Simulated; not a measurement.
All-electron atom: Sc II in [Ar] 3d0.5 4s1 4f0.5 (fractional occupations, a model configuration).

Method: non-relativistic Kohn-Sham, r2SCAN, spin-polarised, spherical densities, point nucleus; open shells are filled with parallel spins first; meta-GGA in the generalised Kohn-Sham scheme; computed with a radial shooting solver on a logarithmic mesh with Libxc functionals.

Energy parts (eV):
| part | energy |
|---|---|
| total | -20684.261 |
| kinetic | 20665.617 |
| electron-nucleus | -48721.105 |
| Hartree | 8419.513 |
| exchange-correlation | -1048.287 |

Orbitals (lengths in bohr, moments of r in powers of bohr; <r^-3> diverges for s and p1/2; r(90%) holds 90 % of the orbital's charge):
\begin{tabular}{lrrrrr}
orbital & occ. & eigenvalue (eV) & <r^-3> & r(90%) & <r^2> \\ \hline
1s up & 1 & -4402.312 & - & 0.131 & 0.007276 \\
1s down & 1 & -4402.275 & - & 0.131 & 0.007276 \\
2s up & 1 & -489.5770 & - & 0.536 & 0.1408 \\
2s down & 1 & -489.3694 & - & 0.536 & 0.1407 \\
2p up & 3 & -405.3502 & 218.7 & 0.507 & 0.1173 \\
2p down & 3 & -405.1754 & 218.8 & 0.507 & 0.1172 \\
3s up & 1 & -69.0695 & - & 1.60 & 1.328 \\
3s down & 1 & -68.3485 & - & 1.61 & 1.331 \\
3p up & 3 & -47.1168 & 24.35 & 1.77 & 1.571 \\
3p down & 3 & -46.3687 & 24.35 & 1.77 & 1.558 \\
3d up & 0.5 & -14.7044 & 1.680 & 2.67 & 3.108 \\
3d down & 0 & -13.4580 & 1.802 & 2.49 & 2.766 \\
4s up & 1 & -12.8191 & - & 4.59 & 11.27 \\
4p up & 0 & -8.6858 & 2.423 & 5.48 & 15.73 \\
4f up & 0.5 & -2.0069 & 0.002093 & 14.9 & 119.8 \\
5s up & 0 & -4.1523 & - & 11.0 & 67.49 \\
\end{tabular}

The highest occupied level is 4f up at -2.007 eV. The configuration is held as typed, so some empty levels lie below it. The density falls to 0.001 e/bohr^3 at r = 4.15 bohr. The spin density at the nucleus is 3.646 e/bohr^3 (1s 0.071, 2s -0.105, 3s 0.140, 4s 3.540), a Fermi contact field of 191 T. Virial ratio -V/T = 2.00090.

The run behind this took 0.15 s on one thread (processor not recorded).
